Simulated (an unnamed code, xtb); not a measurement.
One start, two levels: B4Si2, start arrangement: planar triangle, atoms in the order Si-B-B-B-B-Si.

```xyz
6

Si     1.1587    -1.6078     1.0082
B      1.0571    -0.1918    -0.2916
B      0.9555     1.2242    -1.5913
B     -0.5839     0.8047    -0.5028
B     -2.1050     0.3819     0.5806
Si    -0.4823    -0.6113     0.7969
```
Charge 0, spin multiplicity 1.

With GFN2-xTB as run in xtb 6.7.1 the first stationary point (minimum) lies 738.7 kJ/mol below the start; the atoms rearrange to a network that is planar, 6 bonds (4 B with 2 neighbours, 2 Si with 2 neighbours), SMILES B1=BB=[Si]=[Si]=B1; point group Cs.

### Question
What does B3LYP (VWN5)-D3(BJ)/def2-TZVP, restricted as run in the unnamed code give from the same start?

### Answer
A different structure: the first stationary point (minimum) lies 550.7 kJ/mol below the start; the atoms rearrange to a network that is planar, 9 bonds (1 B with 2 neighbours, 2 B with 3 neighbours, 1 B with 4 neighbours, 1 Si with 2 neighbours, 1 Si with 4 neighbours); point group Cs.
Distances (Å): Si1–B2 1.874, Si1–Si6 2.303, B2–B3 1.620, B2–Si6 1.986, B3–B4 1.531, B3–B5 1.878, B3–Si6 2.205, B4–B5 1.479, B5–Si6 1.909; angles (°): B2–Si1–Si6 55.6, Si1–B2–B3 147.8, Si1–B2–Si6 73.2, B3–B2–Si6 74.6, B2–B3–B4 165.5, B2–B3–B5 115.3, B2–B3–Si6 60.3, B4–B3–B5 50.2, B4–B3–Si6 105.2, B5–B3–Si6 55.0, B3–B4–B5 77.2, B3–B5–B4 52.7, B3–B5–Si6 71.2, B4–B5–Si6 123.9 (the first ones only). The multiplicity was held at 1; other spin states were not compared, and one may lie lower.
B3LYP (VWN5)-D3(BJ): Another start of this set ends 104.8 kJ/mol lower at this level (planar, 9 bonds (2 B with 3 neighbours, 2 B with 4 neighbours, 2 Si with 2 neighbours); C2h). Bonds are judged by distance (1.2 times the sum of covalent radii, 1.32 for bridging hydrogen, 1.5 where pieces are held stiffly; atoms across a flat four-ring of two O, N, S or halogen bridges, and doubly bridged s-block atoms, are not joined).
